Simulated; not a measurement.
Total energies of Fe(1,2-C2B9H11)(CO)3 (C₅H₁₁B₉FeO₃) from the program at PBE-D4/def2-TZVP, gas phase (1 Eh = 27.2114 eV = 2625.5 kJ/mol). The reference geometry is relaxed at PBE-D4/def2-SVP.

```xyz
29

Fe   -0.7546    1.4528    0.1842
C     1.2213    0.6834    0.0859
B    -1.1207   -0.3210   -0.9748
B     1.0989   -2.0487   -0.2902
B     0.2757   -1.2224   -1.6397
B     1.7680   -0.5479   -0.9795
B     0.2440   -1.6207    1.2176
C     0.3900    0.4316   -1.2776
B     1.7540   -0.7753    0.7720
B    -1.1709   -0.6021    0.8253
B     0.3826    0.1364    1.4676
B    -0.6775   -1.9069   -0.2916
H     1.9329    1.5187    0.1089
H    -2.0104   -0.2488   -1.7890
H     1.6803   -3.0951   -0.4512
H     0.2505   -1.5549   -2.7986
H     2.7597   -0.3295   -1.6270
H     0.2124   -2.3705    2.1649
H     0.5660    1.1091   -2.1231
H     2.8036   -0.7801    1.3657
H    -2.1870   -0.7309    1.4698
H     0.6497    0.5850    2.5572
H    -1.3915   -2.8667   -0.4637
C    -2.3652    1.7342   -0.4971
O    -3.4301    1.9568   -0.8881
C    -0.1863    3.0926   -0.2539
O     0.1939    4.1471   -0.5426
C    -1.2552    1.9259    1.8129
O    -1.6340    2.2480    2.8560
```

```tsv
state	geometry	energy (Eh)
charge 0 singlet	reference	-1909.68817
charge 1 doublet	reference	-1909.35107
charge 1 doublet	relaxed at PBE-D4/def2-SVP	-1909.36138
charge -1 doublet	reference	-1909.74131
charge 0 triplet	relaxed at PBE-D4/def2-SVP	-1909.60804
free Fe atom (quintet)	–	-1263.41913
free C atom (triplet)	–	-37.79597
free B atom (doublet)	–	-24.61008
free H atom (doublet)	–	-0.49962
free O atom (triplet)	–	-75.00967
```

Single mean-field runs in def2-TZVP are fitted with def2-universal-jkfit.

**Question.** Work out the vertical ionisation energy to the doublet.

**Answer.** E(charge 1 doublet) − E(charge 0 singlet) = -1909.35107 − (-1909.68817) = 0.33710 Eh = 9.17 eV. For comparison, −ε of the highest occupied level is 6.94 eV at this level, 2.23 eV less.

**Question.** Work out the vertical electron affinity, to the doublet.

**Answer.** E(charge 0 singlet) − E(charge -1 doublet) = -1909.68817 − (-1909.74131) = 0.05314 Eh = 1.45 eV. The basis lacks diffuse functions, which makes affinities too small.

**Question.** Give the fundamental gap IE − EA, the Mulliken electronegativity (IE + EA)/2 and the hardness (IE − EA)/2.

**Answer.** From the values in Eh: IE − EA = 0.33710 − 0.05314 = 0.28396 Eh = 7.73 eV; (IE + EA)/2 = 5.31 eV; (IE − EA)/2 = 3.86 eV. The HOMO–LUMO gap of the same run is 3.39 eV, 4.34 eV smaller than the fundamental gap.

**Question.** How much does the charge 1 doublet relax, and what is the adiabatic ionisation energy?

**Answer.** Relaxation: -1909.35107 − (-1909.36138) = 0.01031 Eh = 0.28 eV. Adiabatic ionisation energy: 0.32679 Eh = 8.89 eV, without zero-point energy. 

**Question.** Which of the charge 0 states is lowest, and how far above it are the others?

**Answer.** The singlet. triplet: -1909.60804 − (-1909.68817) = 0.08013 Eh = 210.4 kJ/mol.

**Question.** What is the binding energy per atom against free atoms?

**Answer.** Atoms: 1 × (-1263.41913) + 5 × (-37.79597) + 9 × (-24.61008) + 11 × (-0.49962) + 3 × (-75.00967) = -1904.41453 Eh. Binding: -1904.41453 − (-1909.68817) = 5.27364 Eh = 143.50 eV, or 4.95 eV for each of 29 atoms (no zero-point energy, no counterpoise term).

At PBE-D4/def2-TZVP the highest occupied level of the charge -1 doublet lies above zero (up to 0.77 eV). By energy differences its removal costs 1.45 eV (vertical, to the charge 0 singlet, at PBE-D4/def2-TZVP); self-interaction error and the lack of diffuse functions both raise the level. At PBE-D4/def2-TZVP the gap within one spin of the charge -1 doublet nearly closes, so an electron or hole may be smeared out by delocalisation error.

Cost: 5 timed runs behind this (PBE-D4/def2-TZVP single point; inputs of 29 atoms) took 4.5 to 12 s of wall time each (median 6.5 s), on one NVIDIA H100 GPU, with 2 threads of AMD EPYC 7R13. Launch command: `dft run in.yaml --threads 2 --pin off --events-out ev --progress --plain --max-ram 22528MiB --backend cuda --devices 0, --max-vram 18GiB`. The hosts and some GPUs were shared, and the program was a development build.
